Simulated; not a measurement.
Ionisation ladder of gadolinium, from Gd I to Gd VIII. Each ion is in the ground configuration listed by NIST, and IE = E(next ion) - E(this ion). Method: scalar-relativistic Kohn-Sham, BLYP, spin-polarised, spherical densities, finite nucleus; open shells are filled with parallel spins first (spin-orbit coupling, left out, can overturn this in heavy ions); Fermi nuclear charge, rms radius 5.1569 fm; computed with a radial shooting solver on a logarithmic mesh with Libxc functionals.

species          configuration  E (hartree)  IE, Delta-SCF (eV)  -e(HOMO) (eV)   HOMO  <r> HOMO (bohr)  IE, NIST (eV)       kind  error (eV)
Gd I          [Xe] 4f7 5d1 6s2  -11271.4318               6.082          2.736  5d up             2.75          6.150       exp.      -0.068
Gd II         [Xe] 4f7 5d1 6s1  -11271.2083              12.519          8.804  5d up             2.53          12.08  semi-emp.      +0.443
Gd III            [Xe] 4f7 5d1  -11270.7482              20.273         15.646  5d up             2.35          20.54  semi-emp.      -0.267
Gd IV                 [Xe] 4f7  -11270.0032              45.169         35.349  4f up            0.841           44.4  semi-emp.      +0.729
Gd V                  [Xe] 4f6  -11268.3433              72.763         55.280  4f up            0.794              -                      -
Gd VI    [Kr] 4d10 4f6 5s2 5p5  -11265.6693              86.947         71.808  4f up            0.783             89     theory      -2.053
Gd VII   [Kr] 4d10 4f6 5s2 5p4  -11262.4741              101.51         89.046  4f up            0.773            106     theory        -4.5
Gd VIII  [Kr] 4d10 4f6 5s2 5p3  -11258.7435              122.27         106.94  4f up            0.763            123     theory        -0.7

Reference values: NIST Atomic Spectra Database (exp. = measured, semi-emp. = semi-empirical, theory = theoretical value adopted there). Errors are taken from the NIST values before rounding. The ionisation energy per charge of the ion left behind rises most, in proportion, at Gd IV ([Xe] 4f7), from 6.758 to 11.292 eV. Against the entries that are not theoretical the mean signed error is +0.7 % and the largest +3.7 %. Open shells are spherical and high-spin; term and fine-structure splittings are not resolved. Spin-orbit splitting is averaged out at the scalar-relativistic level. No tabulated value is given for the 4+ ions of Nd, Pm and Eu to Yb, where it belongs to another shell than the one emptied here.

Cost: 9 timed runs behind this took 0.31 to 5.5 s of wall time each (median 0.33 s), on one thread (processor not recorded).
